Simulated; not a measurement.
A set of 12 reactions (hydrolysis), with CCSD(T)/CBS values in kJ/mol:

| reaction | ΔE |
| --- | --- |
| `N=CB[SiH3]` + H₂O → `N=CBO` + SiH₄ | -181.6 |
| `B[SiH](C)CF` + H₂O → `B[SiH](C)CO` + H–F | 2.3 |
| `OB(Br)O[SiH3]` + H₂O → `OB(O)O[SiH3]` + HBr | -43.4 |
| `CN[SiH](N)F` + H₂O → `CN[SiH](N)O` + H–F | 50.3 |
| `[OH][Zr]([OH])([F])[I]` + H₂O → `[OH][Zr]([OH])([OH])[I]` + H–F | 45.7 |
| `C=C(O)[Se][GaH2]` + H₂O → `C=C(O)O` + `[GaH2][SeH]` | 5.7 |
| `CCCC(C)O` + H₂O → `CC(O)CCO` + CH₄ | 29.9 |
| `BSB(O)Cl` + H₂O → `OB(O)Cl` + `BS` | -82.4 |
| `C[NH][Ga]([F])[F]` + H₂O → `[OH][Ga]([F])[F]` + CH₃NH₂ | -1.7 |
| `CO[SiH](C)[SeH]` + H₂O → `CO[SiH](C)O` + H₂Se | -33.1 |
| `C=C(C)CC(C)(C)C` + H₂O → `CC(C)(C)CO` + `C=CC` | 55.7 |
| `N=C1S[SiH]1Cl` + H₂O → `N=C1S[SiH]1O` + HCl | -7.7 |

Program: an electronic-structure code. Geometries: PBE0-D4/def2-TZVP. ΔE: electronic, gas phase. CCSD(T)/CBS adds triple-zeta CCSD(T) − MP2 to the extrapolated MP2 energy (def2 sets, frozen cores). This one scheme is used for every species. DFT in def2-TZVPP. B3LYP here is the variant with VWN-RPA as its local correlation; programs differ in this. def2 core potentials past Kr. For Br, Ga, I, Se, Zr outer-core shells are correlated without core-valence functions, which leaves a few kJ/mol of doubt a bond. Scalar relativity is left out up to krypton. One conformer a species, not always the lowest. Close contacts that the SMILES don't draw, and that count in the energies: Ga···O 2.18 Å in `C=C(O)[Se][GaH2]`.

Give the mean, mean absolute and largest difference (level minus CCSD(T)/CBS, kJ/mol) for: PBE-D4, PBE0-D4, B3LYP-D4, ωB97M-V, B2PLYP, PBE, r2SCAN, B3LYP, SCS-MP2/def2-TZVPP, CCSD(T)/def2-TZVPP, HF/def2-QZVPP, SCS-MP2/def2-QZVPP, MP2/CBS(def2), CCSD/CBS(def2). (Best estimate.)

The calculation gave: 
| level | mean | mean absolute | largest |
| --- | --- | --- | --- |
| PBE-D4 | -1.3 | 6.2 | -15.8 |
| PBE0-D4 | -2.1 | 4.9 | -17.3 |
| B3LYP-D4 | -5.2 | 7.2 | -15.7 |
| ωB97M-V | -5.5 | 7.2 | -14.2 |
| B2PLYP | -7.3 | 9.4 | -16.7 |
| PBE | -4.3 | 8.0 | -24.8 |
| r2SCAN | -5.7 | 8.5 | -20.9 |
| B3LYP | -10.0 | 14.0 | -30.5 |
| SCS-MP2/def2-TZVPP | -4.0 | 4.4 | -10.3 |
| CCSD(T)/def2-TZVPP | -4.2 | 4.2 | -7.1 |
| HF/def2-QZVPP | -14.5 | 19.6 | -43.5 |
| SCS-MP2/def2-QZVPP | -1.7 | 2.4 | -7.1 |
| MP2/CBS(def2) | 3.3 | 5.5 | 11.5 |
| CCSD/CBS(def2) | -1.5 | 2.4 | -5.8 |

The largest T1 diagnostic in the set is 0.015, for `[OH][Zr]([OH])([F])[I]` (customary mark 0.02).

CCSD(T)/CBS is a level of theory with its own doubt, and the functionals carry their triple-zeta basis error, so these figures describe this set and don't rank the functionals.

Wall-clock times of runs on species here (2 to 24 atoms): PBE-D4/def2-TZVPP single point (35 runs), 0.2 to 15 s each on 2 to 4 threads, plus one NVIDIA H100 GPU for 6 of the runs; CCSD(T)/def2-QZVPP single point (8 runs), 0.75 to 12 s each on 2 threads; MP2/def2-QZVPP single point (27 runs), 4.8 to 45 s each on 2 to 4 threads, plus one NVIDIA H100 GPU for 8 of the runs; PBE0-D4/def2-TZVP vibrational analysis (27 runs), 0.8 s to 4 min each on 2 to 4 threads, plus one NVIDIA H100 GPU for one of the runs. They ran on various AMD EPYC, Arm Neoverse and Intel Xeon processors (where recorded). Some hosts and some GPUs were shared, so the times are rough. The program was a development build.
